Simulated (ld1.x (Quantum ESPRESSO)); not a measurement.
## revPBE TM dataset for molybdenum (Mo), scalar-relativistic all-electron reference.

| Property | Result |
| --- | --- |
| Element | Mo (Z = 42) |
| Generator | ld1.x (Quantum ESPRESSO) 7.5 |
| Type | norm-conserving Troullier–Martins (Kleinman–Bylander form) |
| Functional | revPBE |
| Relativity | scalar-relativistic |
| Frozen core | [Ar] 3d10 |
| Valence charge | 14 |
| Reference configuration | 4s2 4p6 4d5 5s1 5p0 |
| Partial waves | 4s (bound): rc 1.60 bohr; 4p (bound): rc 1.75 bohr; 4d (bound): rc 1.45 bohr |
| Local potential | the d channel |
| Core correction | none |

Occupied shells without a wave of their own: 5s. They enter only through the test configuration that unscreens the potential.

Problem. Does the generator finish with these settings?

Solution. Yes, a potential is produced.

Problem. Estimate the cutoffs (Ry, on a coarse ladder) from which the occupation-weighted sum of valence levels, in a spherical-Bessel basis at the reference potential, stays within 10 and 1 mRy of its value at 400 Ry.

Solution. 55 Ry and 80 Ry.

Problem. Does the potential have ghost states?

Solution. No extra level below or beside the all-electron valence levels (s, p, d, f tested).

Problem. Tests: 4s2 4p6 4d5 5s0 5p0; 4s2 4p6 4d4 5s0 5p0; 4s2 4p6 4d3 5s0 5p0; 4s2 4p6 4d6 5s0 5p0; 4s1 4p6 4d5 5s1 5p0; 4s2 4p6 4d5.5 5s0.5 5p0; 4s2 4p6 4d5 5s0 5p1. Which has the largest error in its energy relative to the reference configuration, and how large is it?

Solution. 4s2 4p6 4d3 5s0 5p0, with -415 meV (all-electron minus pseudo) on +48.82 eV.

Time and hardware: the calculation behind this took 1.7 s of wall time on one thread (processor not recorded).
